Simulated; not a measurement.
Reaction (formal exchange of groups at a C–Ge bond): `C#[C][GeH2][C]#C` + `C#C[SiH](F)F` → `C#C[Si](F)(F)C#C` + `C#[C][GeH3]`

Program: an electronic-structure code. Geometries: PBE0-D4/def2-TZVP. ΔE: electronic, gas phase. CBS: MP2 limit from def2 TZ/QZ plus the TZ coupled-cluster correction, frozen cores. DFT in def2-TZVPP. For Ge outer-core shells are correlated without core-valence functions, which leaves a few kJ/mol of doubt a bond. Scalar relativity is left out up to krypton.

`C#[C][GeH2][C]#C`:

```xyz
9

C     1.671    1.740   -1.108
C     1.213    0.753   -0.590
Ge    0.516   -0.811    0.224
C    -1.338   -0.560    0.536
C    -2.515   -0.414    0.741
H     2.073    2.615   -1.565
H     0.711   -2.000   -0.721
H     1.225   -1.042    1.561
H    -3.558   -0.282    0.922
```

`C#C[SiH](F)F`:

Cartesian coordinates in Å:
```
C -0.865 0.327 1.741
C -0.324 0.123 0.684
Si 0.422 -0.161 -0.938
F 1.705 0.752 -1.086
F 0.895 -1.668 -1.034
H -1.337 0.505 2.681
H -0.497 0.122 -2.048
```

`C#C[Si](F)(F)C#C`:

Cartesian coordinates in Å:
```
C 0.456 0.023 -2.563
C 0.216 0.371 -1.435
Si -0.141 0.857 0.263
F -1.530 1.604 0.313
F 0.957 1.877 0.757
C -0.185 -0.560 1.377
C -0.209 -1.521 2.103
H 0.668 -0.281 -3.563
H -0.231 -2.370 2.748
```

`C#[C][GeH3]`:

Cartesian coordinates in Å:
```
C 0.950 1.404 1.069
C 0.379 0.559 0.426
Ge -0.522 -0.771 -0.587
H 1.456 2.151 1.637
H 0.517 -1.566 -1.385
H -1.273 -1.696 0.377
H -1.507 -0.080 -1.537
```

```json
{"level": "revPBE-D4", "ΔE (eV)": "-0.33"}
{"level": "PBE0-D4", "ΔE (eV)": "-0.30"}
{"level": "BHLYP-D4", "ΔE (eV)": "-0.29"}
{"level": "r2SCAN", "ΔE (eV)": "-0.33"}
{"level": "CAM-B3LYP", "ΔE (eV)": "-0.28"}
{"level": "LC-ωPBE", "ΔE (eV)": "-0.26"}
{"level": "CCSD/def2-SVP", "ΔE (eV)": "-0.26"}
{"level": "SCS-MP2/def2-TZVPP", "ΔE (eV)": "-0.19"}
```

(1) What does CCSD(T)/CBS give? (An estimate is asked.)

Largest T1 diagnostic among the species: 0.013.

Results:

(1) Computed: -0.26 eV. The listed levels differ from it by -0.07, -0.04, -0.03, -0.07, -0.02, 0.00, 0.00, 0.07 eV.

Leaving LDA and LC-ωPBE aside and taking each functional with its dispersion term where it has one, the values, not all of them listed here, spread over 0.15 eV, from B97M-V to PBE-QIDH. LDA lies −0.05 eV from PBE without D4.

CCSD(T)/CBS has its own doubt, a few kJ/mol and more with outer-core shells, so smaller differences from it don't rank the levels.

Wall-clock times of runs on species here (7 to 9 atoms): revPBE-D4/def2-TZVPP single point (4 runs), 1.3 to 2 s each on 2 to 4 threads; LC-wPBE/def2-TZVPP single point (2 runs), 2.2 s each on 4 threads; BHLYP-D4/def2-TZVPP single point (4 runs), 1.8 to 3 s each on 2 to 4 threads; CCSD(T)/def2-SVP single point (4 runs), 1.9 to 6.5 s each on 2 to 4 threads; PBE0-D4/def2-TZVP relaxation (4 runs), 9.5 to 23 s each on 2 to 4 threads; PBE0-D4/def2-TZVP vibrational analysis (4 runs), 67 s to 2.2 min each on 2 to 4 threads. They ran on Arm Neoverse V1 or Arm Neoverse V2 (where recorded). Some hosts were shared, so the times are rough. The program was a development build.
